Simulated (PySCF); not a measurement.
# Dipole polarisabilities along the noble gases, charge +1

Calculated with PySCF 2.14 for the ground configurations, without spin-orbit coupling: coupled response for Hartree-Fock and DFT. Mean α in bohr³, C₆ of like pairs in atomic units.

| species | α UHF | α PBE | α PBE0 | C₆ UHF | C₆ PBE | C₆ PBE0 |
| --- | --- | --- | --- | --- | --- | --- |
| He+ 1s1 (aug-cc-pVQZ-DK, spin-free X2C) | 0.2805 | n/a | n/a | 0.1014 | n/a | n/a |
| Ne+ [He] 2s2 2p5 (aug-cc-pVQZ, non-relativistic) | 1.245 | 1.404 | 1.350 | 2.143 | 2.480 | 2.365 |
| Ar+ [Ne] 3s2 3p5 (aug-cc-pV(Q+d)Z, non-relativistic) | 6.791 | 7.072 | 6.939 | 30.47 | 31.98 | 31.25 |
| Kr+ [Ar] 3d10 4s2 4p5 (aug-cc-pVQZ-DK, spin-free X2C) | 10.54 | 10.99 | 10.76 | 64.37 | 67.52 | 65.88 |
| Xe+ [Kr] 4d10 5s2 5p5 (aug-cc-pVQZ-DK3, spin-free X2C) | 17.78 | 18.40 | 18.05 | 152.5 | 158.4 | 154.8 |
| Rn+ [Xe] 4f14 5d10 6s2 6p5 (aug-cc-pVQZ-PP with ECP60MDF, ECP) | 21.60 | 22.58 | 22.08 | 216.8 | 228.3 | 222.4 |

The values depend on the diffuse functions of the basis.

Time and hardware: 3 of the runs behind this (PySCF) took 2.8 to 12 s of wall time each, on one thread of AMD EPYC 9B14. The hosts were shared with other jobs, which can slow a run. Work shared with other runs, such as the integrals, isn't counted.
